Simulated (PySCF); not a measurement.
A side-by-side comparison of computed properties.

First species: C6H5BrO2S.
SMILES: `COc1ccsc1C(=O)Br`

Second species: C₄H₈O₄Si.
Structure used (PBE0-D3(BJ)/def2-SVP), in Å, numbered top down from 1:
```
atom  x, y, z in Å
C1    -3.2696   -0.6311    0.0918
O2    -1.9140   -0.2033    0.0459
C3    -1.6627    0.8649   -0.7108
O4    -2.5083    1.4609   -1.3319
Si5    0.1539    1.4625   -0.7655
O6     1.0612    0.3113    0.1217
C7     2.3776    0.5483    0.2093
C8     3.1100   -0.4829    1.0078
O9     2.8740    1.5140   -0.3163
H10   -3.6289   -0.8963   -0.9133
H11   -3.2923   -1.5078    0.7487
H12   -3.9159    0.1641    0.4916
H13    0.5686    1.4939   -2.1886
H14    0.2017    2.7953   -0.1156
H15    2.7400   -0.4693    2.0438
H16    4.1854   -0.2760    0.9899
H17    2.9012   -1.4838    0.6042
```

Levels: CAM-B3LYP/def2-SVPD for dipole moment, HOMO energy, LUMO energy, HOMO–LUMO gap, static isotropic polarisability and electronic spatial extent ⟨r²⟩ about the centre of nuclear charge; TDDFT CAM-B3LYP/def2-SVPD for lowest singlet excitation; TDA CAM-B3LYP/def2-SVPD for lowest triplet excitation (Tamm–Dancoff); ΔSCF CAM-B3LYP/def2-SVPD for vertical ionisation energy; PBE0-D3(BJ)/def2-SVP for rotational constant A and rotational constant C. Geometries: PBE0-D3(BJ)/def2-SVP. Each species is one conformer at its optimised geometry, gas phase, non-relativistic unless stated; the electronic structure was computed with PySCF and density fitting.

Dipoles, sizes and rotational constants follow the conformer. The torsions of the flexible species, by atom-mapped SMILES:
- `[CH3:1][O:2][c:3]1[cH:4][cH:5][s:6][c:7]1[C:8](=[O:9])[Br:10]`: C1–O2–C3–C4 0°, S6–C7–C8–O9 180°
- `[CH3:1][O:2][C:3](=[O:4])[SiH2:5][O:6][C:7]([CH3:8])=[O:9]`: C1–O2–C3–O4 0°, O2–C3–Si5–O6 5°, C3–Si5–O6–C7 180°, Si5–O6–C7–C8 179°

Values for the first species:

- Dipole moment: 6.20 D
- HOMO energy: -8.28 eV
- LUMO energy: -1.09 eV
- HOMO–LUMO gap: 7.19 eV
- Lowest singlet excitation: 4.51 eV
- Lowest triplet excitation (Tamm–Dancoff): 2.97 eV
- Static isotropic polarisability: 122.9 au
- Vertical ionisation energy: 8.84 eV
- Electronic spatial extent ⟨r²⟩ about the centre of nuclear charge: 2521 bohr²
- Rotational constant A: 1.492 GHz
- Rotational constant C: 0.395 GHz

Q: Estimate the same properties for the second species, and the change in each.

A: 
```
                                                         property       first      second  second less first
                                                    dipole moment      6.20 D      3.60 D            -2.60 D
                                                      HOMO energy    -8.28 eV    -9.48 eV           -1.20 eV
                                                      LUMO energy    -1.09 eV     0.37 eV           +1.46 eV
                                                    HOMO–LUMO gap     7.19 eV     9.85 eV           +2.66 eV
                                        lowest singlet excitation     4.51 eV     5.20 eV           +0.69 eV
                         lowest triplet excitation (Tamm–Dancoff)     2.97 eV     4.53 eV           +1.56 eV
                                  static isotropic polarisability    122.9 au     87.3 au           -35.6 au
                                       vertical ionisation energy     8.84 eV    10.28 eV           +1.44 eV
electronic spatial extent ⟨r²⟩ about the centre of nuclear charge  2521 bohr²  1942 bohr²         -579 bohr²
                                            rotational constant A   1.492 GHz   3.112 GHz         +1.620 GHz
                                            rotational constant C   0.395 GHz   0.561 GHz         +0.166 GHz
```

On the first: The dipole matches unit charges of opposite sign 1.29 Å apart (1 e·Å = 4.8032 D). The principal polarisabilities are 73.8, 128.6 and 166.2 au; their mean is the isotropic value. The calculation is non-relativistic and has no spin–orbit coupling, an omission that weighs most on bromine.

On the second: S1 lies 4.65 eV below the HOMO–LUMO gap; its leading configuration is HOMO→LUMO, weight 0.87. No computed singlet falls in the visible range (750 to 380 nm, 1.65 to 3.26 eV); S1 lies 1.94 eV above its blue end.

Wall time of the runs with 15 to 17 atoms in the input: PBE0-D3(BJ)/def2-SVP geometry optimisation (2 runs), 2.6 to 3.1 min each; TDDFT CAM-B3LYP/def2-SVPD (2 runs), 5.6 to 13 min each. They ran on one thread of Arm Neoverse V1 or Arm Neoverse V2. Each time covers all that its run computed. The hosts were shared with other jobs, which can slow a run.
